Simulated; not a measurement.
C₂H₈BGeIn. Total charge 0; spin multiplicity 1. In takes the def2 core potential. The bonds changed during the relaxation, so this is another structure than the one it started from.

Cartesian coordinates in Å:
```
B 1.5438 -0.9205 0.3635
Ge -0.2795 -0.6633 0.9753
In 1.4941 1.5261 0.4860
C -1.7769 -0.2574 -0.1830
C -1.7894 -0.6132 -1.4648
H 2.3996 -1.1263 1.1781
H 1.7672 -1.0421 -0.8078
H -0.6756 -0.3882 2.4396
H 3.0298 1.9069 -0.2022
H 0.5125 2.8508 1.0151
H -2.6358 0.2627 0.2337
H -2.6318 -0.3909 -2.1140
H -0.9581 -1.1448 -1.9197
```

(1) List the harmonic frequencies (cm⁻¹, unscaled) at PBE0-D4/def2-TZVP. (Best estimate.)

(2) Is this a minimum?

(3) Give the ideal-gas thermochemistry at 298.15 K and 1 bar (rigid rotor, harmonic oscillator; point group C1, symmetry number 1).

(4) Rotational constants (cm⁻¹)?

Answers

(1) The calculation gave: 44, 69, 99, 129, 144, 253, 288, 322, 395, 482, 503, 562, 605, 612, 661, 674, 753, 794, 1001, 1016, 1040, 1104, 1282, 1431, 1657, 1782, 1797, 2129, 2545, 2639, 3131, 3162, 3216.

(2) Yes, all 33 modes are real.

(3) Zero-point energy 217.2 kJ/mol; H(298) − E = 245.2 kJ/mol; entropy 417.8 J/(mol·K), of which translation 176.7, rotation 123.1, vibration 118.0; G(298) − E = 120.6 kJ/mol. Modes under 100 cm⁻¹ are hindered rotations or soft bends, so the harmonic entropy is rough.

(4) 0.1029, 0.02908, 0.02593.

Wall-clock times of runs on this molecule (13 atoms): PBE0-D4/def2-TZVP relaxation, 5.9 min; PBE0-D4/def2-TZVP vibrational analysis, 6.4 min. They ran on 4 threads of Intel Xeon at 2.8 GHz. The hosts were shared with other jobs. The program was a development build.
